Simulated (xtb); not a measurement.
Species: C2H2O2, SMILES `O=C1CO1` (charge 0, multiplicity 1).

Problem. Give a relaxed geometry from GFN2-xTB in xtb.

Solution. The end point of this relaxation (the three-membered ring is rigid, with a single conformer; the atoms follow the SMILES, hydrogens last).
Cartesian coordinates (Å) in one orientation:
```xyz
6

O      1.927     0.206     0.316
C      0.831    -0.045    -0.024
C     -0.608     0.099     0.096
O      0.123    -0.735    -0.873
H     -1.158    -0.469     0.834
H     -1.115     0.944    -0.348
```
